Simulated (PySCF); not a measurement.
Isomers C$_{5}$H$_{3}$F$_{3}$NP:

A. SMILES c1(C(F)(F)F)ccpcn1
B. SMILES FC(F)(F)c1ncccp1
C. `InChI=1S/C5H3F3NP/c6-5(7,8)4-3-10-2-1-9-4/h1-3H`

Spectrum 1. ¹H NMR (400 MHz, computed): δ 9.55 (m, 1H), 9.47 (m, 1H), 9.14 (m, 1H). ¹³C{¹H} NMR (computed): δ 159.7 (CH), 157.2 (CH), 156.3 (CH), 156.2 (C), 131.8 (C).

Spectrum 2. ¹H NMR (400 MHz, computed): δ 10.84 (m, 1H), 10.00 (m, 1H), 8.21 (m, 1H). ¹³C{¹H} NMR (computed): δ 191.3 (CH), 177.3 (CH), 152.1 (C), 132.6 (C), 128.2 (CH).

Spectrum 3. ¹H NMR (400 MHz, computed): δ 9.91 (m, 1H), 9.21 (m, 1H), 7.83 (m, 1H). ¹³C{¹H} NMR (computed): δ 193.2 (C), 176.9 (CH), 150.4 (CH), 132.6 (C), 130.0 (CH).

A single conformation, fast rotation and ring inversion assumed for equivalent nuclei, no solvent, relativity neglected. Shieldings: GIAO PBE0/pcSseg-1; coordinates at the GFN2-xTB level; PySCF 2.14.0 with density-fitted response routines.

δ = σ(ref) − σ, references computed at the same level: ¹H (σref 31.72) and ¹³C (σref 186.93) against TMS. Splittings of carbon signals by F and P are missing where no couplings were computed. Where no couplings were computed, multiplicities follow the n + 1 count of equivalent neighbours, and m marks all less simple cases (inequivalent or close neighbours, rings, F or P nearby). Shifts are as computed. Against solution values, carbons near 30 ppm lie about +3 ppm off and those near 130 ppm about +5 ppm. Of 1211 compounds with measured shifts, 218 miss one by over three times the rms of a fit or turn the order of signals round; such compounds aren't used in these exercises.

Q: Which spectrum belongs to which compound?

A: 1–C, 2–A, 3–B.

- Spectrum 1 (C): 5 ¹³C signals; δC 156.3 is an aromatic CH next to a ring nitrogen; δC 131.8 is a CF3 carbon.
- Spectrum 2 (A): 5 ¹³C signals; δC 191.3 is an aromatic CH next to a ring nitrogen; δC 132.6 is a CF3 carbon.
- Spectrum 3 (B): 5 ¹³C signals; δC 150.4 is an aromatic CH next to a ring nitrogen; δC 132.6 is a CF3 carbon.

Cost: 3 timed runs behind this (PBE0/pcSseg-1 NMR shielding; inputs of 13 atoms) needed 34 to 51 s of wall time each, on one thread of Arm Neoverse N1 (where recorded). Some hosts were shared with other jobs.
